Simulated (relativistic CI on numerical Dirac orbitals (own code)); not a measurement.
Inner-shell lines of Lr68+

Calculated at this level of theory: Dirac-Coulomb-Breit CI, KLI orbitals optimised for each configuration, a model potential for QED, unscaled Slater integrals (own radial code, finite nucleus).

Configuration list (outside the closed core 1s2 2s2 3s2 3p6 3d10): 2p⁶4s²4p⁵, 2p⁵4s²4p⁵4d, 2p⁵4s²4p⁵5s, 2p⁵4s²4p⁵5d, 2p⁵4s4p⁶4d, 2p⁵4s4p⁶5d, 2p⁵4s4p⁶5s. Levels of other configurations are missing.

The table holds the strongest lines. The upper levels have an inner-shell vacancy. Auger decay, open to those above the ionisation limit, is not computed, and radiative decays to configurations outside the model are missing too. Absolute energies can be off by a few tenths of a per cent, so close lines can change order. LS names give the leading component, which can be well under half, for lower levels too. Brackets number the levels in order of energy.

```csv
E (eV),Upper,Lower,A (s⁻¹),gA (s⁻¹)
21920.1,2p⁵4s²4p⁵4d ⁴D5/2 [11],2p⁶4s²4p⁵ ²P°3/2 [1],7.80e+13,4.68e+14
21920.1,2p⁵4s²4p⁵4d ⁴D3/2 [32],2p⁶4s²4p⁵ ²P°1/2 [2],1.42e+14,5.70e+14
21920.8,2p⁵4s²4p⁵4d ⁴P1/2 [13],2p⁶4s²4p⁵ ²P°3/2 [1],2.72e+14,5.43e+14
22035.4,2p⁵4s²4p⁵4d ²P1/2 [23],2p⁶4s²4p⁵ ²P°3/2 [1],9.09e+14,1.82e+15
22038.8,2p⁵4s²4p⁵4d ²D5/2 [24],2p⁶4s²4p⁵ ²P°3/2 [1],2.42e+15,1.45e+16
22045.6,2p⁵4s²4p⁵4d ²P3/2 [25],2p⁶4s²4p⁵ ²P°3/2 [1],2.39e+15,9.56e+15
22047.0,2p⁵4s²4p⁵4d ²P1/2 [43],2p⁶4s²4p⁵ ²P°1/2 [2],2.62e+15,5.23e+15
22051.3,2p⁵4s²4p⁵4d ²D3/2 [44],2p⁶4s²4p⁵ ²P°1/2 [2],2.57e+15,1.03e+16
22063.9,2p⁵4s²4p⁵4d ²D5/2 [27],2p⁶4s²4p⁵ ²P°3/2 [1],9.75e+13,5.85e+14
22064.6,2p⁵4s²4p⁵4d ²P3/2 [28],2p⁶4s²4p⁵ ²P°3/2 [1],1.33e+14,5.32e+14
22065.1,2p⁵4s²4p⁵4d ²S1/2 [29],2p⁶4s²4p⁵ ²P°3/2 [1],1.57e+15,3.14e+15
23311.7,2p⁵4s²4p⁵5s ²D5/2 [63],2p⁶4s²4p⁵ ²P°3/2 [1],8.48e+13,5.09e+14
23853.6,2p⁵4s²4p⁵5d ²P3/2 [82],2p⁶4s²4p⁵ ²P°3/2 [1],1.38e+14,5.50e+14
23854.4,2p⁵4s²4p⁵5d ²D5/2 [84],2p⁶4s²4p⁵ ²P°3/2 [1],2.88e+14,1.73e+15
23856.4,2p⁵4s²4p⁵5d ²S1/2 [86],2p⁶4s²4p⁵ ²P°3/2 [1],7.57e+14,1.51e+15
23856.8,2p⁵4s²4p⁵5d ²P3/2 [87],2p⁶4s²4p⁵ ²P°3/2 [1],2.94e+14,1.18e+15
23865.3,2p⁵4s²4p⁵5d ²P1/2 [90],2p⁶4s²4p⁵ ²P°3/2 [1],3.96e+14,7.91e+14
23868.4,2p⁵4s²4p⁵5d ²D5/2 [91],2p⁶4s²4p⁵ ²P°3/2 [1],7.15e+14,4.29e+15
23869.1,2p⁵4s²4p⁵5d ²P3/2 [92],2p⁶4s²4p⁵ ²P°3/2 [1],7.70e+14,3.08e+15
23875.6,2p⁵4s²4p⁵5d ²P1/2 [115],2p⁶4s²4p⁵ ²P°1/2 [2],1.18e+15,2.37e+15
23876.5,2p⁵4s²4p⁵5d ²D3/2 [116],2p⁶4s²4p⁵ ²P°1/2 [2],1.17e+15,4.70e+15
23877.3,2p⁵4s²4p⁵5d ²D5/2 [93],2p⁶4s²4p⁵ ²P°3/2 [1],1.05e+14,6.30e+14
28668.7,2p⁵4s²4p⁵4d ⁴D1/2 [132],2p⁶4s²4p⁵ ²P°3/2 [1],3.04e+14,6.07e+14
28682.3,2p⁵4s²4p⁵4d ⁴P1/2 [136],2p⁶4s²4p⁵ ²P°3/2 [1],1.65e+15,3.30e+15
28687.0,2p⁵4s²4p⁵4d ²D5/2 [137],2p⁶4s²4p⁵ ²P°3/2 [1],1.95e+15,1.17e+16
28688.2,2p⁵4s²4p⁵4d ²P3/2 [138],2p⁶4s²4p⁵ ²P°3/2 [1],1.87e+15,7.50e+15
28693.0,2p⁵4s²4p⁵4d ²D3/2 [148],2p⁶4s²4p⁵ ²P°1/2 [2],1.92e+15,7.66e+15
28713.1,2p⁵4s²4p⁵4d ²P1/2 [149],2p⁶4s²4p⁵ ²P°1/2 [2],1.97e+15,3.94e+15
30572.8,2p⁵4s²4p⁵5d ⁴P1/2 [170],2p⁶4s²4p⁵ ²P°3/2 [1],7.64e+14,1.53e+15
30573.1,2p⁵4s²4p⁵5d ⁴F5/2 [171],2p⁶4s²4p⁵ ²P°3/2 [1],2.02e+14,1.21e+15
30575.1,2p⁵4s²4p⁵5d ²D5/2 [172],2p⁶4s²4p⁵ ²P°3/2 [1],7.13e+14,4.28e+15
30577.0,2p⁵4s²4p⁵5d ²P3/2 [173],2p⁶4s²4p⁵ ²P°3/2 [1],8.31e+14,3.32e+15
30577.9,2p⁵4s²4p⁵5d ²D3/2 [189],2p⁶4s²4p⁵ ²P°1/2 [2],5.68e+14,2.27e+15
30580.4,2p⁵4s²4p⁵5d ²P1/2 [190],2p⁶4s²4p⁵ ²P°1/2 [2],9.23e+14,1.85e+15
30600.9,2p⁵4s²4p⁵5d ²D3/2 [191],2p⁶4s²4p⁵ ²P°1/2 [2],3.45e+14,1.38e+15
```

Cost: the calculation behind this took 1.6 s of wall time on one thread (processor not recorded).
